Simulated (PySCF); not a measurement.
# Where the electron goes

Sulfolane, C4H8O2S.
Cartesian coordinates in Å at the GFN2-xTB level; atoms count from 1:
```xyz
15
C4H8O2S angstrom
O      2.1535    1.2484   -0.4695
S      1.1592    0.7756    0.4541
O      1.3449    1.0923    1.8437
C     -0.5112    1.2963   -0.0907
C     -1.0516    0.0457   -0.7487
C     -0.5904   -1.1420    0.1018
C      0.9116   -1.0277    0.2433
H     -1.0626    1.5757    0.8017
H     -0.4051    2.1415   -0.7610
H     -2.1392    0.0682   -0.8263
H     -0.6369   -0.0462   -1.7541
H     -0.8817   -2.0861   -0.3596
H     -1.0554   -1.0831    1.0875
H      1.3161   -1.5328    1.1128
H      1.4445   -1.3179   -0.6569
```

Computed with PySCF 2.14.0, density-fitted response routines, TDDFT PBE0/def2-SVPD, vertical, gas phase, core orbitals frozen in the response.

Kohn–Sham orbitals with the atoms that hold most of them (Löwdin shares over 4%, at most four atoms; ? is withheld):

| orbital | ε (eV) | atoms |
| --- | --- | --- |
| HOMO-3 | -9.35 | O1 33%, O3 33%, S2 15%, C4 4% |
| HOMO-2 | -9.09 | O1 38%, O3 38%, S2 9% |
| HOMO-1 | -8.62 | ? |
| HOMO | -8.14 | ? |
| LUMO | ? | S2 13%, C5 12%, C6 12%, H10 8% |
| LUMO+1 | 0.76 | S2 24%, H13 9%, H11 9%, H15 8% |
| LUMO+2 | 0.94 | S2 39%, O1 8%, O3 8%, C7 5% |

Task: Which atoms hold the HOMO-1, and with what shares?

Result: O3 (bonded to S) 43%; O1 (bonded to S) 43%; S2 (bonded to 2 C and 2 O) 6%. By element: oxygen 86%, sulfur 6%.

Task: Which atoms hold the HOMO, and with what shares?

Result: O3 (bonded to S) 24%; O1 (bonded to S) 24%; C7 (bonded to C, S and 2 H) 14%; C4 (bonded to C, S and 2 H) 14%. By element: oxygen 48%, carbon 27% or more.

Task: What is the LUMO energy, and the HOMO–LUMO gap?

Result: ε(LUMO) = 0.25 eV; the gap is 8.39 eV (0.3082 hartree).

Task: How does S1 compare with the orbital gap of 8.39 eV?

Result: S1 is at 7.32 eV (f = 0.012), 1.06 eV below the gap, made of HOMO→LUMO (95%). Without the coupling terms of the response equations the lowest excitation would equal the gap.

Task: One configuration dominates each of S1, S2, S4 and S6. Which, and how do the shares of the two leading atoms of either orbital change from the occupied to the empty one?

Result: 
- S1 (7.32 eV, f 0.012), HOMO→LUMO (95%): O3 24% → at most 9%, O1 24% → at most 9%, S2 at most 14% → 13%, C5 at most 14% → 12%
- S2 (7.68 eV, f 0.0005), HOMO→LUMO+1 (90%): O3 24% → at most 9%, O1 24% → at most 9%, S2 at most 14% → 24%, H13 at most 14% → 9%
- S4 (7.92 eV, f 0.0007), HOMO-1→LUMO (96%): O3 43% → at most 9%, O1 43% → at most 9%, S2 6% → 13%, C5 at most 4% → 12%
- S6 (8.25 eV, f 0.0015), HOMO-1→LUMO+1 (86%): O3 43% → at most 9%, O1 43% → at most 9%, S2 6% → 24%, H13 at most 4% → 9%

One conformer stands for the species.

The TDDFT PBE0/def2-SVPD run behind this (15 atoms in its input) needed 39 s (wall time) on one thread (processor not recorded).
